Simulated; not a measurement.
Consider the formal exchange of groups at the Si–O bond: `NB(F)O[SiH3]` + `NC[SiH3]` → `NC([SiH3])[SiH3]` + `NB(O)F`.

Calculated with an electronic-structure code (gas phase, PBE0-D4/def2-TZVP geometries, no zero-point term in ΔE). CCSD(T)/CBS adds triple-zeta CCSD(T) − MP2 to the extrapolated MP2 energy (def2 sets, frozen cores). Functionals use def2-TZVPP. HSE06 is defined as in plane-wave codes. Each species was taken in one conformer, which may not be the lowest.

```csv
level,ΔE (kJ/mol)
r2SCANh-D4,99.2
r2SCAN0-D4,101.0
HSE06-D4,91.1
ωB97X-V,101.4
```

(1) What does CCSD(T)/CBS give? (Best estimate.)

Largest T1 diagnostic among the species: 0.011.

Answers

(1) Computed: +100.9 kJ/mol. The listed levels differ from it by -1.7, 0.1, -9.8, 0.5 kJ/mol.

At CCSD(T), def2-SVP lies −9.4 kJ/mol from the extrapolated value and def2-TZVPP −0.2 kJ/mol. In def2-TZVPP, CCSD(T) changes the Hartree–Fock value by −29.3 kJ/mol (the triples alone add −4.5 kJ/mol) and MP2 changes it by −28.9 kJ/mol. From BLYP to BHLYP (50 % exact exchange), in def2-TZVPP and without D4, ΔE moves by +12.4 kJ/mol.

CCSD(T)/CBS has its own doubt, a few kJ/mol and more with outer-core shells, so smaller differences from it don't rank the levels.

Wall times of runs on species here (7 to 13 atoms): HSE06-D4/def2-TZVPP single point, 1.7 s on 2 threads; PBE0-D4/def2-TZVP vibrational analysis (4 runs), 46 to 82 s each on 2 to 4 threads. They ran on Arm Neoverse V2 or Intel Xeon 6975P-C (where recorded). Some hosts were shared, so the times are rough. The program was a development build.
